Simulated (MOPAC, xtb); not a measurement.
Noncovalent pair: H2O (SMILES O) (first 3 atoms) with C3H6O (SMILES CC(C)=O); geometry from B3LYP-D3(BJ)/def2-TZVP, rigid monomers moved along the line of their centres of mass till H2···O7 is 2.63 Å.
(charge 0, multiplicity 1):
```xyz
13

O     -0.71713     0.58541     0.45083
H     -0.62532    -0.06652     1.16800
H     -0.58809     0.09518    -0.36622
C      0.51104     1.12242     4.26104
C      0.35017    -0.36688     4.42939
C      0.70769    -0.94389     5.77622
O     -0.05363    -1.07993     3.53214
H      1.45601     1.45949     4.69167
H      0.44339     1.40573     3.21323
H     -0.28696     1.62327     4.81754
H      0.40399    -1.98628     5.83437
H      1.78919    -0.87224     5.92193
H      0.24169    -0.36759     6.57841
```

Interaction energies are E(AB) − E(A) − E(B) at the monomers' geometry in the complex; basis-set methods are counterpoise corrected.

The state that PM6, PM7 reach isn't checked; PM7 holds dispersion and hydrogen-bond terms.

The values were computed with MOPAC for PM6, PM7 (differences of heats of formation); xtb for the GFN methods. 

Task: One of these levels gives -133.8 meV for the interaction energy. Name it.
A. PM6
B. PM7
C. GFN-FF
D. GFN1-xTB

Result: A, PM6. The others give -212.4 (GFN-FF), -183.6 (PM7), -149.7 (GFN1-xTB)
